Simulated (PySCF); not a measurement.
Two-component Hartree-Fock for Rf⁹³⁺ (rutherfordium, charge +93)

Start: [Ne] 3s1; 3s1/2 filled at m_j = +1/2. Calculated with PySCF 2.14 in an uncontracted even-tempered set (17 s from 44 bohr⁻², ratio 2.4; 15 p from 58 bohr⁻², ratio 2.4; 4 d from 180 bohr⁻², ratio 2.6; 4 f from 270 bohr⁻², ratio 2.6): generalised Hartree-Fock with the X2C-1e Hamiltonian and a Gaussian nucleus; one run each with spin-orbit coupling (SO) switched off, then screened by Boettger's factors.

| spinor shell | electrons | ε, spin-free (eV) | ε, screened SO (eV) | weight of nominal j (screened SO) | rms radius, screened SO (bohr) |
| --- | --- | --- | --- | --- | --- |
| 1s1/2 | 2 | -168444.5 | -168311.2 | 1.000 | 0.0124 |
| 2s1/2 | 2 | -41114.0 | -41079.8 | 1.000 | 0.0501 |
| 2p1/2 | 2 | -34608.7 | -40220.1 | 1.000 | 0.0414 |
| 2p3/2 | 4 | -34608.7 | -32851.6 | 1.000 | 0.0521 |
| 3s1/2 | 1 | -16699.2 | -16692.8 | 1.000 | 0.122 |

| quantity | spin-free | screened SO |
| --- | --- | --- |
| E (hartree) | -24837.83246 | -24996.61239 |
| M_J | 1/2 | 1/2 |
| ⟨J²⟩ | 0.750 | 0.750 |
| ⟨L²⟩ | 0.000 | 0.182 |
| ⟨S²⟩ | 0.750 | 0.932 |

Each row is a mean over spinors that exchange with the open shell spreads, by up to 38.465 eV (1s1/2).

Breit and QED terms are absent; they matter most for the inner s and p1/2 levels.

Densities and radii are taken from the X2C orbitals without a picture-change correction, which distorts them close to the nucleus.

Without spin-orbit coupling the j labels of p, d and f shells carry no meaning; the spin-free column gives the mean over the occupied spinors of each nl shell.
